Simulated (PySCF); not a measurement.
## Structure from 2D NMR

Compound of formula C₇H₆FNSi. Correlations simulated from computed shifts and the bond graph:

HSQC (one-bond C–H):
```csv
δH,δC
7.25,152.6
6.89,152.8
6.79,144.1
5.71,108.5
```

COSY cross peaks (H two or three bonds apart, from the bond graph; peaks can be absent where the dihedral angle is near 90°):
```csv
δH,δH
7.25,6.89
5.71,4.79
```

HMBC (two and three bonds, from the bond graph):
```csv
δH,δC
7.25,"162.7, 152.8, 144.1, 132.5"
6.89,"162.7, 152.6, 132.5, 108.5"
6.79,"162.7, 152.6, 132.5"
5.71,"162.7, 152.8, 132.5, 125.4"
4.79,"162.7, 125.4, 108.5"
```

Carbons without hydrogens: δ 162.7, 132.5, 125.4.

PySCF 2.14.0 with density-fitted response routines calculation with shielding tensors at PBE0/pcSseg-1 (GIAO) and geometry: GFN2-xTB; one conformer, non-relativistic Hamiltonian, in vacuum, equivalent nuclei averaged.

Scale: TMS for ¹H (σref 31.72), ¹³C (σref 186.93) (reference shieldings calculated alike).

Exchangeable hydrogens are left out of these lists.

Work out the connectivity.

## Answers

SMILES [SiH2](C#N)/C=C1C=CC/1=C/F.

Structure with atom numbers: `[N:1]#[C:2][SiH2:3]/[CH:4]=[C:5]1[CH:6]=[CH:7][C:8]/1=[CH:9]/[F:10]`. Hydrogens are named by the atom that carries them.

δC 162.7 is C5, a fully substituted alkene carbon. δC 152.8 is C6, an alkene CH (δH 6.89). δC 152.6 is C7, an alkene CH (δH 7.25). δC 144.1 is C9, an alkene CH (δH 6.79). δC 132.5 is C8, a fully substituted alkene carbon. δC 125.4 is C2, a nitrile carbon. δC 108.5 is C4, an alkene CH (δH 5.71). HMBC from δH 7.25 reaches the proton-free carbons C5, C8. HMBC from δH 6.89 reaches the proton-free carbons C5, C8. HMBC from δH 6.79 reaches the proton-free carbons C5, C8. HMBC from δH 5.71 reaches the proton-free carbons C5, C8, C2. COSY links 7.25–6.89, 5.71–4.79.

The shifts were computed for this structure.

Shifts are as computed. Against solution values, carbons near 30 ppm lie about +3 ppm off and those near 130 ppm about +5 ppm. Of 1309 compounds with measured shifts, 239 miss one by over three times the rms of a fit or turn the order of signals round; such compounds aren't used in these exercises.

Cost: the PBE0/pcSseg-1 NMR shielding run behind this (16 atoms in its input) took 70 s (wall time) on one thread of Arm Neoverse N1, with a peak memory of 0.86 GiB. The host was shared, so the time is rough.
